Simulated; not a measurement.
The actinium ion Ac14+, 75 electrons, occupied as [Xe] 4f14 5d7 (the NIST ground configuration).

Method: Dirac Kohn-Sham, LDA (Slater exchange, Perdew-Wang correlation), spin-unpolarised, spherical densities, point nucleus; open shells are shared between the two j in proportion to 2j + 1; computed with a radial shooting solver on a logarithmic mesh with Libxc functionals.

Energy parts (Ry):
| part | energy |
|---|---|
| total | -51428.4652 |
| kinetic | 62030.5541 |
| electron-nucleus | -130592.7682 |
| Hartree | 17990.5660 |
| exchange-correlation | -856.8171 |

Orbitals (lengths in bohr, moments of r in powers of bohr):
orbital	occ.	eigenvalue (Ry)	<r^2>	small-component weight
1s1/2	2	-7868.436	0.0002871	1.18e-01
2s1/2	2	-1465.617	0.004254	2.76e-02
2p1/2	2	-1412.504	0.002952	2.77e-02
2p3/2	4	-1173.748	0.004121	2.38e-02
3s1/2	2	-378.5226	0.02752	9.43e-03
3p1/2	2	-354.4151	0.02480	9.38e-03
3p3/2	4	-299.8805	0.03098	8.21e-03
3d3/2	4	-261.2160	0.02334	8.11e-03
3d5/2	6	-249.9584	0.02499	7.81e-03
4s1/2	2	-106.9645	0.1286	3.38e-03
4p1/2	2	-96.22569	0.1288	3.28e-03
4p3/2	4	-82.19677	0.1572	2.83e-03
4d3/2	4	-64.94385	0.1580	2.63e-03
4d5/2	6	-62.33737	0.1671	2.51e-03
4f5/2	6	-39.69716	0.1640	2.18e-03
4f7/2	8	-39.03655	0.1686	2.13e-03
5s1/2	2	-35.90539	0.5497	1.09e-03
5p1/2	2	-31.76642	0.5959	1.01e-03
5p3/2	4	-28.37998	0.7148	8.69e-04
5d3/2	2.8	-22.15318	0.8673	7.17e-04
5d5/2	4.2	-21.60763	0.9092	6.89e-04

The highest occupied level is 5d5/2 at -293.99 eV. For comparison, the ionisation energy in NIST's Atomic Spectra Database is 305 eV (theoretical). In exact Kohn-Sham theory the highest level is minus the ionisation energy, but local and semilocal functionals leave it too shallow, through self-interaction and a potential that decays too fast; potentials with the right tail come closer. Summed over all electrons, <r^2> = 17.01 bohr^2, which gives a Langevin (diamagnetic) susceptibility term of -13.5 x 10^-6 cm^3/mol. The density falls to 0.001 e/bohr^3 at r = 2.05 bohr.

Beside tabulated values, note that spin-unpolarised runs miss the spin-polarisation part of the exchange energy of open shells.

Run time: the calculation behind this needed 0.16 s of wall time on one thread (processor not recorded).
